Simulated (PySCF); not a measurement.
Compound: C₆H₉FO.
SMILES with atom numbers: `[CH2:1]=[C:2]([CH3:3])/[C:4](=[CH:5]/[F:6])[O:7][CH3:8]` (hydrogens: H9, H10 on C1; H11, H12, H13 on C3; H14 on C5; H15, H16, H17 on C8)

Geometry (GFN2-xTB, Å), atoms numbered from 1 in this order:
```xyz
17
C6H9FO angstrom
C     -0.5184   -1.9638    0.8112
C     -0.7650   -0.8497    0.1264
C     -2.0075   -0.7039   -0.7018
C      0.1898    0.2756    0.1701
C     -0.0622    1.3930   -0.5212
F      0.7348    2.4909   -0.5605
O      1.2677    0.0138    0.9556
C      2.2697    0.9960    1.1012
H     -1.2015   -2.7954    0.7932
H      0.3693   -2.0751    1.4063
H     -2.6038   -1.6096   -0.6329
H     -1.7587   -0.5357   -1.7479
H     -2.6106    0.1319   -0.3520
H     -0.9381    1.5382   -1.1269
H      3.0119    0.5566    1.7660
H      1.8761    1.9105    1.5520
H      2.7396    1.2388    0.1447
```

The calculation used PBE0/pcSseg-1 in PySCF (dipole) on a GFN2-xTB geometry, gas phase.

Take the most abundant isotopes and a rigid rotor. The values belong to one conformer with, in the numbering `[CH2:1]=[C:2]([CH3:3])/[C:4](=[CH:5]/[F:6])[O:7][CH3:8]`, C1–C2–C4–C5 180°, C2–C4–O7–C8 180°.

Give the principal moments of inertia and the rotational constants in MHz.

Ia = 164.10, Ib = 321.11, Ic = 478.86 u·Å²; 505379 MHz·u·Å²/I gives A = 3080, B = 1574, C = 1055 MHz.

Classify the top.

An asymmetric top. Ray's parameter κ = (2B − A − C)/(A − C) = -0.488; −1 is the prolate and +1 the oblate limit.

Is it planar, by Δ = Ic − Ia − Ib?

Not planar: Δ = Ic − Ia − Ib = -6.35 u·Å². For a rigid frame Δ = −2 Σ m c², so Σ m c² = 3.17 u·Å² lies off the ab plane, practically all of it from hydrogen. The atom farthest from that plane is 0.89 Å away.

Which types of transition are allowed, and where do some lines up to J = 3 fall?

The dipole components are |μa| = 0.35 D, |μb| = 0.19 D, |μc| = 0.00 D; the mirror of this Cs structure is the ab plane, so μc vanishes by symmetry and there are no c-type lines. Intensities carry the squares of the components, which stand as 1.00 : 0.31 (a : b). Some lines, for components of 0.1 D or more:

| type | branch | J(Ka,Kc) | MHz | lower level (cm⁻¹) |
| --- | --- | --- | --- | --- |
| b | Q | 1(1,0) ← 1(0,1) | 2024 | 0.088 |
| a | R | 1(0,1) ← 0(0,0) | 2629 | 0.000 |
| b | Q | 3(1,2) ← 3(0,3) | 3772 | 0.508 |
| a | R | 2(0,2) ← 1(0,1) | 5146 | 0.088 |
| a | R | 2(1,1) ← 1(1,0) | 5777 | 0.155 |
| b | Q | 3(2,2) ← 3(1,3) | 6915 | 0.531 |
| b | Q | 3(3,0) ← 3(2,1) | 8373 | 0.779 |
| a | R | 3(1,2) ← 2(1,1) | 8586 | 0.348 |
| b | Q | 3(3,1) ← 3(2,2) | 8889 | 0.762 |
| b | R | 3(3,0) ← 2(2,1) | 16792 | 0.499 |

Estimate the classical rotational partition function at 10 K, 50 K and 298.15 K.

Point group Cs, symmetry number σ = 1; q = (√π/σ)·√((kT/h)³/(ABC)), k/h = 20836.6 MHz/K: 2360 at 10 K, 26400 at 50 K, 384000 at 298.15 K.

No GFN2-xTB frequencies stand behind this structure, so it isn't proved a minimum. No vibrational averaging or centrifugal distortion is included, and the geometry carries the error of its method. A rigid rotor knows nothing of internal rotation, which can split or shift real lines.

Time and hardware: the PBE0/pcSseg-1 NMR shielding run behind this (17 atoms in its input) took 22 s of wall time on one thread (processor not recorded).
